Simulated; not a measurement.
All-electron atom: Bk69+ in [Ar] 3d10. Calculated with a radial shooting solver on a logarithmic mesh with Libxc functionals: Dirac Kohn-Sham, LB94 model potential, spin-unpolarised, spherical densities, finite nucleus; Fermi nuclear charge, rms radius 5.82 fm (estimated from 0.836 A^(1/3) + 0.57 fm).

Normalised radial functions P(r) = r R(r) (large component), r in bohr:

```
   r/bohr * 3p1/2, o 3d3/2 (the largest magnitude, 3.06, reaches the edge; | marks zero, & curves that meet)
0.0009274                             o*
 0.001046                             o*
  0.00117                             o*
 0.001319                             o *
 0.001475                             o *
 0.001663                             o *
 0.001875                             o *
 0.002097                             o *
 0.002365                             o  *
 0.002645                             o  *
 0.002982                             o  *
 0.003362                             o   *
 0.003761                             o   *
  0.00424                             o    *
 0.004743                             o    *
 0.005348                             o     *
 0.006029                             o      *
 0.006744                             o      *
 0.007604                             o       *
 0.008505                             o        *
 0.009589                             |o        *
  0.01081                             |o         *
  0.01209                             |o          *
  0.01363                             |o           *
  0.01525                             | o           *
   0.0172                             | o            *
  0.01939                             |  o            *
  0.02169                             |  o            *
  0.02445                             |   o           *
  0.02757                             |     o         *
  0.03083                             |      o       *
  0.03477                             |        o   *
  0.03889                             |         &
  0.04384                             |     *      o
  0.04943                             | *            o
  0.05529                          *  |                o
  0.06234                     *       |                   o
  0.06973               *             |                     o
  0.07862          *                  |                       o
  0.08864      *                      |                        o
  0.09915   *                         |                         o
   0.1118  *                          |                         o
    0.125  *                          |                       o
    0.141    *                        |                     o
    0.159        *                    |                  o
   0.1778            *                |               o
   0.2005                *            |           o
   0.2242                    *        |        o
   0.2528                       *     |     o
    0.285                          *  |   o
   0.3188                           * | o
   0.3595                            *|o
   0.4021                             &
   0.4533                             &
   0.5111                             &
   0.5717                             &
   0.6446                             &
    0.721                             &
   0.8129                             &
```

3p1/2: eigenvalue -10494.3 eV, 1 radial node at r = 0.0518 bohr, <r> = 0.124 bohr, 90 % of the charge inside 0.188 bohr. 3d3/2: eigenvalue -8718.1 eV, 0 radial nodes, <r> = 0.122 bohr, 90 % of the charge inside 0.188 bohr.

The calculation behind this took 0.1 s of wall time on one thread (processor not recorded).
